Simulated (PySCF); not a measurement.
# Static response to an electric field

Species: C₅H₅BF₂.
Cartesian coordinates in Å at the GFN2-xTB level; atoms count from 1:
```xyz
13
C5H5BF2 angstrom
C     -1.7421   -1.1118   -0.2751
C     -0.9456   -0.1039    0.0813
C     -1.4305    1.1594    0.7263
C      0.4481   -0.1801   -0.1423
C      1.6451   -0.2212   -0.3246
B      3.1322   -0.2841   -0.5580
F      3.9441    0.7147   -0.2622
F      3.7314   -1.3395   -1.0781
H     -2.8060   -1.0704   -0.1133
H     -1.3516   -2.0022   -0.7368
H     -0.9532    1.2910    1.6966
H     -1.1675    2.0181    0.1098
H     -2.5089    1.1304    0.8589
```

Level: B3LYP/def2-SVPD (PySCF), static field, nuclei fixed, core orbitals frozen in the response. The polarisability tensor in these axes (au):

```
x   117.12   6.65  -6.33
y     6.65  66.81   7.45
z    -6.33   7.45  52.51
```

Q: Give the principal values, the mean and the anisotropy Δα = √{½[(α1 − α2)² + (α2 − α3)² + (α1 − α3)²]}.

A: Principal values 48.29, 69.73 and 118.42 au; mean 78.81 au = 11.68 Å³ = 12.99 × 10⁻⁴⁰ C²·m²/J; Δα = 62.24 au (79 % of the mean).

Q: What is the dipole moment, and where does it point?

A: (-3.44, 0.26, 0.59) D, 3.50 D in size, pointing from the negative to the positive side. Measured along this direction, the outermost atoms are F8 and F7 at the negative end and H13 and H9 at the positive end.

Q: Along which axes do the principal values lie, and how far do the nuclei extend along each?

A: Largest value along (0.99, 0.12, -0.08), where the nuclei span 6.90 Å; middle along (-0.07, 0.91, 0.42), 3.98 Å; least along (0.12, -0.41, 0.90), 1.76 Å. The response follows the extents in order.

Q: Give the eigenvalues of the traceless quadrupole moment Θ = ½Σq(3rr − r²1), origin at the centre of nuclear charge.

A: -1.17, 0.10, 1.07 D·Å. The values depend on the origin, since the dipole doesn't vanish. The electronic extent ⟨r²⟩ about the same centre is 1467 bohr², a root-mean-square distance of 2.66 Å for the 58 electrons.

Q: In a dilute gas of rigid molecules at 298 K, how does the orientational term μ²/3kT compare with the electronic polarisability?

A: In Gaussian units μ²/3kT = 99.23 Å³ against 11.68 Å³, a ratio of 8.50; the Debye molar polarisation (4π/3)N_A(α + μ²/3kT) is 279.8 cm³/mol, leaving out the vibrational part.

Q: Find the Langevin capture rate constant for NO+ (29.998 u) meeting this molecule (114.045 u), k = 2.342 × 10⁻⁹ cm³/s × √(α in Å³ / reduced mass in u).

A: The reduced mass is 23.75 u, so k = 1.64 × 10⁻⁹ cm³/s. The formula leaves out the permanent dipole, which adds to the capture rate.

Q: What depolarisation ratio follows for Rayleigh scattering of linearly polarised light, taking the static tensor?

A: ρ = 3Δα²/(45ᾱ² + 4Δα²) = 11620.4/(279531 + 15493.9) = 0.0394.

Isolated species at its GFN2-xTB geometry, gas phase.

The TDDFT B3LYP/def2-SVPD run behind this (13 atoms in its input) took 24 s (wall time) on one thread of Arm Neoverse V2, with a peak memory of 0.85 GiB. The host was shared, so the time is rough.
